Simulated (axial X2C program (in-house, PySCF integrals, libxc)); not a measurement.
## Which molecule has these constants?

Computed with an in-house relativistic program for diatomic molecules, spin-free (one-electron X2C) or two-component (2c: spin–orbit coupling with atomic mean-field Coulomb and Gaunt terms, which also bring small scalar terms), in Dyall basis sets with cores contracted in-house; open shells are unrestricted.

A two-component PBE0 calculation in a Dyall 3-zeta basis gave Re = 3.399 Å, ωe = 234.5 cm⁻¹, De = 1.47 eV, Ω = 0.

Question: Which molecule is it?
A. LiBa⁺
B. LiSr⁺
C. LiBe⁺
D. LiRa⁺
E. LiMg⁺

Answer: B. The others have LiMg⁺ 2.893 Å and 268.4 cm⁻¹ (Ω = 0); LiRa⁺ 3.619 Å and 221.8 cm⁻¹ (Ω = 0); LiBa⁺ 3.538 Å and 234.4 cm⁻¹ (Ω = 0); LiBe⁺ 2.595 Å and 331.4 cm⁻¹ (Ω = 0).

Each entry is the lowest single determinant of a limited PBE0 search at one distance. De goes to single-determinant-based atoms at the same level (for ions the charge split of lowest energy) and is withheld (n/a) where an atom does not fit its ground term or J level. Main or longest-lived isotopes.

Timing: 5 timed runs behind this (inputs of 2 atoms) needed 0.64 to 4.5 s of wall time each (median 2.1 s), on one thread of various AMD EPYC and Arm Neoverse processors (where recorded). Some hosts were shared, so the times are rough.
